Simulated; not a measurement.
Neutral curium inside a hard spherical wall (all orbitals vanish at R), configuration held at [Rn] 5f7 6d1 7s2 and not refilled when levels cross. Calculated with a radial shooting solver on a logarithmic mesh with Libxc functionals: scalar-relativistic Kohn-Sham, PBEsol, spin-polarised, spherical densities, finite nucleus; open shells are filled with parallel spins first (spin-orbit coupling, left out, can overturn this in heavy ions); Fermi nuclear charge, rms radius 5.8153 fm. Eigenvalues in eV for spin up, with the zero of energy where the potential of the charges vanishes at infinity; a dash marks a level that is unbound or too diffuse for the functional's potential to be trusted. A positive occupied level is held by the wall or, in an anion where self-interaction has pushed it up, behind a barrier. The pressure on the wall is -dE/dV.

R (bohr) = free: E (hartree) -31192.1264; kinetic (hartree) 37319.737; e(6p) -27.021; e(5f) -8.180; e(7s) -4.829; e(6d) -2.491; e(7p, empty) -1.197; e(7d, empty) -; pressure (GPa) 0
R (bohr) = 20: E (hartree) -31192.1264; kinetic (hartree) 37319.737; e(6p) -27.021; e(5f) -8.180; e(7s) -4.829; e(6d) -2.491; e(7p, empty) -1.196; e(7d, empty) 0.709; pressure (GPa) < 0.0001
R (bohr) = 15: E (hartree) -31192.1264; kinetic (hartree) 37319.737; e(6p) -27.019; e(5f) -8.178; e(7s) -4.828; e(6d) -2.489; e(7p, empty) -1.183; e(7d, empty) 1.184; pressure (GPa) 0.000120
R (bohr) = 8: E (hartree) -31192.1125; kinetic (hartree) 37319.843; e(6p) -26.452; e(5f) -7.603; e(7s) -4.360; e(6d) -1.980; e(7p, empty) -0.048; e(7d, empty) 5.829; pressure (GPa) 0.509
R (bohr) = 7: E (hartree) -31192.0885; kinetic (hartree) 37319.989; e(6p) -25.882; e(5f) -7.018; e(7s) -3.795; e(6d) -1.440; e(7p, empty) 1.068; e(7d, empty) 8.620; pressure (GPa) 1.82
R (bohr) = 6: E (hartree) -31192.0219; kinetic (hartree) 37320.333; e(6p) -24.840; e(5f) -5.933; e(7s) -2.525; e(6d) -0.367; e(7p, empty) 3.411; e(7d, empty) 13.621; pressure (GPa) 6.97
R (bohr) = 5: E (hartree) -31191.8256; kinetic (hartree) 37321.231; e(6p) -22.952; e(5f) -3.893; e(7s) 0.554; e(6d) 1.862; e(7p, empty) 8.714; e(7d, empty) 23.332; pressure (GPa) 31.0
R (bohr) = 2.5: E (hartree) -31181.6508; kinetic (hartree) 37362.227; e(6p) 11.225; e(5f) 31.182; e(7s) 90.622; e(6d) 51.135; e(7p, empty) 127.99; e(7d, empty) 178.82; pressure (GPa) 7560
R (bohr) = 1.5: E (hartree) -31086.1966; kinetic (hartree) 37682.537; e(6p) 224.87; e(5f) 167.06; e(7s) 568.49; e(6d) 322.85; e(7p, empty) 669.00; e(7d, empty) 773.79; pressure (GPa) 314000

Run times: 9 timed runs behind this needed 0.39 to 0.5 s of wall time each (median 0.45 s), on one thread (processor not recorded).
